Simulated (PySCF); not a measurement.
# Shapes and spin states of IrH3

Method: PySCF, r2SCAN, basis Ir def2-TZVP with ECP60, H def2-TZVP (scalar-relativistic core potentials, no spin–orbit coupling, density fitting).

Relaxations began from a few typed shapes and spin states; open shells are unrestricted. The search is not exhaustive: other isomers or separated fragments can lie lower, and high-lying points may rest on an excited occupation.

Q: Order these stationary points by electronic energy, lowest first, in kJ/mol from the lowest minimum.
A. triplet Cs: Ir–H 1.530 Å, Ir–H 1.624 Å (×2); H–Ir–H 79.9° (×2), H–Ir–H 139.9°
B. singlet D3h: Ir–H 1.552 Å (×3); H–Ir–H 120.0° (×3)
C. triplet C2v: Ir–H 1.544 Å, Ir–H 1.636 Å (×2); H–Ir–H 107.4° (×2), H–Ir–H 145.3°
D. quintet C2v: Ir–H 1.643 Å, Ir–H 1.675 Å (×2); H–Ir–H 113.3°, H–Ir–H 123.4° (×2)
E. quintet C2v: Ir–H 1.627 Å (×2), Ir–H 1.722 Å; H–Ir–H 69.8° (×2), H–Ir–H 139.6°
F. triplet C2v: Ir–H 1.534 Å, Ir–H 1.622 Å (×2); H–Ir–H 70.0° (×2), H–Ir–H 140.1°
G. singlet C3v: Ir–H 1.533 Å (×3); H–Ir–H 90.5° (×3)
H. triplet Cs: Ir–H 1.534 Å, Ir–H 1.630 Å (×2); H–Ir–H 96.1° (×2), H–Ir–H 141.4°

A: G (0.0), A (144.4), H (145.7), F (151.9), C (161.8), B (174.0), D (333.7), E (376.1).

Q: Which of them are minima?

A: By energy in kJ/mol, 0.0: minimum; 144.4: minimum; 145.7: minimum; 151.9: saddle point, 1 imaginary mode; 161.8: saddle point, 2 imaginary modes; 174.0: saddle point, 1 imaginary mode; 333.7: minimum; 376.1: minimum.

Formally Ir is in oxidation state +3, d6, with 0 unpaired electrons (the high-spin count would be 4). The polar-tensor charge on Ir, 0.34, is far below the formal one.

For the lowest minimum: with an element this heavy the missing spin–orbit coupling can shift these numbers.

Timing: 8 timed runs behind this (inputs of 4 atoms) needed 8.7 to 94 s of wall time each (median 38 s), on 4 threads (processor not recorded).
